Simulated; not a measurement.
Reactions of `CBC(C)C`.

Isolated molecules relaxed with PBE0-D4/def2-TZVP; ΔE leaves out vibrations. CCSD(T)/CBS adds triple-zeta CCSD(T) − MP2 to the extrapolated MP2 energy (def2 sets, frozen cores). This one scheme is used for every species, atoms too. DFT in def2-TZVPP. B3LYP here is the variant with VWN-RPA as its local correlation; programs differ in this. Open shells (•) are unrestricted, without spin–orbit coupling. Spin–orbit coupling would lower the free atoms: a little for B, C. def2 core potentials past Kr. For Ga, Sb outer-core shells are correlated without core-valence functions, so the limit isn't a true one: a few kJ/mol of doubt a bond, and 10 to 20 or more in all where bonds break to atoms. Scalar relativity is left out up to krypton. Each species was taken in one conformer, which may not be the lowest.

| reaction | r2SCAN-D4 (kJ/mol) | MP2/CBS(def2) (kJ/mol) | ωB97M-V (kJ/mol) | B3LYP-D4 (kJ/mol) |
| --- | --- | --- | --- | --- |
| `CBC(C)C` → `BC` + `C=CC` | 141 | 144 | 138 | 125 |
| `CBC(C)C` + HCl → `CC(C)BCl` + CH₄ | -108 | -109 | -104 | -106 |
| `CBC(C)C` + H₂ → `BC(C)C` + CH₄ | -14 | -13 | -17 | -19 |
| `CBC(C)C` → `BC(C)C` + `[CH2]` (triplet) | 468 | 500 | 490 | 479 |
| `CBC(C)C` + `[NH2][GaH][OH]` → `C[BH][Ga]([NH2])[OH]` + `CCC` | 10 | 11 | 14 | 7 |
| `CBC(C)C` + `CC#CC` → `CC#CCC` + `CBCC` | -4 | -3 | -4 | -5 |
| `CBC(C)C` + H–F → `CBC(C)F` + CH₄ | 10 | 40 | 15 | 9 |
| `CBC(C)C` + `[SbH3]` → `C[BH][SbH2]` + `CCC` | -15 | -23 | -10 | -14 |
| `CBC(C)C` + H₂S → `CC(C)BS` + CH₄ | -104 | -105 | -96 | -101 |
| `CBC(C)C` → B• + 4 C• + 11 H• | 6224 | 6235 | 6222 | 6218 |

(1) Give the CCSD(T)/CBS values in the same order. (An estimate is asked.)

Largest T1 diagnostic: 0.014, for `[SbH3]`.

## Answers

(1) The calculation gave: 134, -104, -17, 486, 7, -3, 29, -19, -100, 6190 kJ/mol.

Wall-clock times of runs on species here (2 to 16 atoms): PBE0-D4/def2-TZVPP single point (21 runs), 0.05 to 16 s each on 2 to 4 threads; PBE0-D4/def2-TZVP vibrational analysis (20 runs), 0.15 s to 5.3 min each on 2 to 4 threads, plus one NVIDIA H100 GPU for 2 of the runs. They ran on various AMD EPYC, Arm Neoverse and Intel Xeon processors (where recorded). Some hosts and some GPUs were shared, and the program was a development build.
